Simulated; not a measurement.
Values are calculated unless marked as measured or tabulated.
Species: the actinium ion Ac2+. Configuration: [Hg] 6p4 7s1 6d2 (not the ground configuration). Level of theory: Dirac Kohn-Sham, XLYP, spin-unpolarised, spherical densities, point nucleus; open shells fill j = l - 1/2 first (a radial shooting solver on a logarithmic mesh with Libxc functionals).

Spin-orbit splittings of the eigenvalues, e(l+1/2) - e(l-1/2), with zeta = 2 splitting/(2l+1) and mean radii in bohr:

shell,occ.,splitting (eV),zeta (eV),<r> j=l-1/2,<r> j=l+1/2
2p,6,3253,2168,0.04832,0.05814
3p,6,742.7,495.1,0.1455,0.1632
3d,10,153.1,61.25,0.1410,0.1463
4p,6,190.3,126.9,0.3365,0.3724
4d,10,35.25,14.10,0.3710,0.3819
4f,14,8.878,2.537,0.3761,0.3817
5p,6,42.77,28.51,0.7475,0.8275
5d,10,6.207,2.483,0.9427,0.9717
6p,4,7.332,4.888,1.758,1.966
6d,2,0.6649,0.2660,2.718,2.808

Timing: the run behind this took 0.28 s (wall time) on one thread (processor not recorded).
